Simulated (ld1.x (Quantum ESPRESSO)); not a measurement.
## Transferability test, RRKJ potential for silicon

ld1.x (Quantum ESPRESSO) 7.5 input, shortened:

```
&input
   title='Si', zed=14., rel=0, dft='PBESOL', iswitch=3,
   config='[Ne] 3s2 3p1 3d-2'
 /
 &inputp
   pseudotype=2, tm=.false., lloc=1,
   nlcc=.true., new_core_ps=.true., rcore=0.30
 /
3
2S  1  0   2.00   0.00  0.55  0.55  0.0
3D  3  2  -2.00   0.45  0.95  0.95  0.0
2P  2  1   6.00   0.00  1.00  1.00  0.0
 &test
   configts(1)='2s2 2p6 3s2 3p1'
 /
```

Occupied shells without a wave of their own: 3p, 3s. They enter only through the test configuration that unscreens the potential, and ld1.x also counts them in the model core charge.

Energies are relative to the spin-unpolarised reference configuration 2s2 2p6 3s2 3p1; without spin polarisation the order of configurations can differ from experiment. The frozen-core shift is the all-electron ΔE with the core orbitals held at their reference shape minus the fully relaxed ΔE.

ld1.x takes every shell without a wave as core, so the model core holds the 3p, 3s electrons as well and exchange and correlation see them twice. This cancels in the reference configuration, but the file is broken for other ones, and its errors say nothing about a proper core correction.

```
valence configuration  charge  ΔE all-electron (eV)  error AE − PS (meV)  frozen-core shift (meV)
      2s2 2p6 3s2 3p2       0                -7.724                 -554                      0.0
      2s2 2p6 3s2 3p0      +2                15.976                 +600                      0.0
      2s2 2p6 3s1 3p0      +3                49.805                +1309                      0.0
    2s2 2p6 3s2 3p2.3    -0.3                -8.649                 -690                      0.0
      2s1 2p6 3s2 3p2      +1               144.255                -1734                     +1.5
      2s2 2p6 3s1 3p2      +1                 7.347                 +205                      0.0
      2s2 2p6 3s1 3p3       0                -0.986                 -369                      0.0
```

Levels in the configuration 2s2 2p6 3s2 3p2:

```json
{"level": "2s", "all-electron (eV)": "-138.474", "pseudo (eV)": "-138.839"}
{"level": "2p", "all-electron (eV)": "-95.457", "pseudo (eV)": "-95.836"}
{"level": "3s", "all-electron (eV)": "-10.724", "pseudo (eV)": "-10.035"}
{"level": "3p", "all-electron (eV)": "-4.066", "pseudo (eV)": "-3.580"}
```

The potential misses its own reference levels by up to 0.8 eV.

Run time: the run behind this took 1.8 s (wall time) on one thread (processor not recorded).
